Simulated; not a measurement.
Question: All-electron atom: the protactinium ion Pa61+ in [Ar] 3d9 4s2 5s1 (not the ground configuration). Calculated with a radial shooting solver on a logarithmic mesh with Libxc functionals: scalar-relativistic Kohn-Sham, r2SCAN, spin-polarised, spherical densities, finite nucleus; open shells are filled with parallel spins first (spin-orbit coupling, left out, can overturn this in heavy ions); meta-GGA in the generalised Kohn-Sham scheme; Fermi nuclear charge, rms radius 5.6995 fm. Some entries of the table are withheld. Estimate them.

orbital  occ.  eigenvalue (eV)  <1/r> (bohr^-1)  <r> (bohr)
1s up       1        -116911.5            120.2     0.01388
1s down     1        -116910.7            120.2     0.01388
2s up       1        -24905.63            28.43     0.05812
2s down     1        -24897.99            28.43     0.05811
2p up       3        -21417.67            23.88     0.05395
2p down     3        -21411.19            23.89     0.05393
3s up       1        -8906.189            10.74      0.1470
3s down     1        -8897.320            10.74      0.1470
3p up       3        -7917.222            9.472      0.1497
3p down     3        -7908.387            9.466      0.1498
3d up       5        -7092.619              (1)      0.1352
3d down     4        -7081.648              (2)      0.1352
4s up       1        -4398.718            5.318      0.2886
4s down     1        -4397.308            5.310      0.2887
5s up       1        -2629.739            3.164      0.4798
5s down     0        -2572.433            3.252      0.4731

Answer: 
(1) 3d up <1/r> (bohr^-1): 8.792
(2) 3d down <1/r> (bohr^-1): 8.788

The run behind this took 0.19 s (wall time) on one thread (processor not recorded).
